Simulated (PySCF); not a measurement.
Broadened absorption spectrum of C5H10FN

Species: C₅H₁₀FN.
Atom-mapped SMILES: `[CH3:1][C@@H:2]1[C@H:3]([NH2:4])[CH2:5][C@H:6]1[F:7]` (hydrogens: H8, H9, H10 on C1; H11 on C2; H12 on C3; H13, H14 on N4; H15, H16 on C5; H17 on C6)

Computed with TDDFT PBE0/def2-SVPD, vertical, gas phase, core orbitals frozen in the response in PySCF 2.14.0, density-fitted response routines. One conformer (not necessarily the lowest) at the GFN2-xTB geometry, without solvent, vibrations or thermal averaging. Torsions of this conformer, `[CH3:1][C@@H:2]1[C@H:3]([NH2:4])[CH2:5][C@H:6]1[F:7]`: H–N4–C3–C2 -177°, H–N4–C3–C2 -57°.

Computed states:

| state | E (eV) | f |
| --- | --- | --- |
| S1 | 6.13 | 0.019 |
| S2 | 6.73 | 0.0056 |
| S3 | 7.18 | 0.011 |
| S4 | 7.39 | 0.0041 |
| S5 | 7.76 | 0.0012 |
| S6 | 7.91 | 0.0094 |

Each state is given a Gaussian of 0.25 eV full width at half maximum, with ε(max) = 2.175×10⁸ f / Δν̃ (Δν̃ the width in cm⁻¹). The width is an assumption, not a result. The curve ends short of the highest state used, and states not computed would add to its high-energy end.

Question: What does the envelope look like, and where are its maxima?

Answer: 
λ (nm), ε (L mol⁻¹ cm⁻¹) and a bar:
```
    169.5        884 #############
    171.1       1153 #################
    172.7       1227 ##################
    174.3        955 ##############
    175.9        532 ########
    177.5        241 ###
    179.0        178 ###
    180.6        293 ####
    182.2        486 #######
    183.8        605 #########
    185.4        556 ########
    187.0        382 #####
    188.6        199 ###
    190.1         87 #
    191.7         40 #
    193.3         63 #
    194.9        189 ###
    196.5        487 #######
    198.1        986 ##############
    199.7       1577 #######################
    201.2       1995 #############################
    202.8       2082 ##############################
    204.4       1769 #########################
    206.0       1235 ##################
    207.6        715 ##########
    209.2        347 #####
    210.8        142 ##
    212.3         53 #
    213.9         16 
    215.5          4
```

Maxima: 202 nm (6.13 eV), ε about 2100, made up of S1 (100%); 184 nm (6.73 eV), ε about 610, made up of S2 (100%); 172 nm (7.20 eV), ε about 1200, made up of S3 (93%) (ε in L mol⁻¹ cm⁻¹; maxima over ε = 5, shares over 10%).

Question: On this curve, what absorbance would a 10⁻³ mol/L sample give at 193 nm over a 1 cm path?

Answer: 193 nm is 6.424 eV, where ε is about 52 L mol⁻¹ cm⁻¹, so A = ε c l ≈ 0.052 (Beer–Lambert, with the gas-phase spectrum and the assumed width).

Question: What would ε be at 6.13 eV, the highest of these maxima, with half the width (0.125 eV)?

Answer: About 4200 L mol⁻¹ cm⁻¹ against 2100, a factor of about 2.00; a lone state at its own centre would give exactly 2.

Question: Coming from long wavelengths, where does ε first pass 100 L mol⁻¹ cm⁻¹?

Answer: At about 211 nm (5.87 eV), 0.26 eV below S1.

The run took 35 s wall on Arm Neoverse V2, one thread, no GPU, shared host with 96 logical CPUs at a one-minute load of 54, and the process peaked at 0.90 GiB of memory.

Without π bonds the low states are Rydberg-like; a valence basis with one diffuse set may place them up to an eV too high.
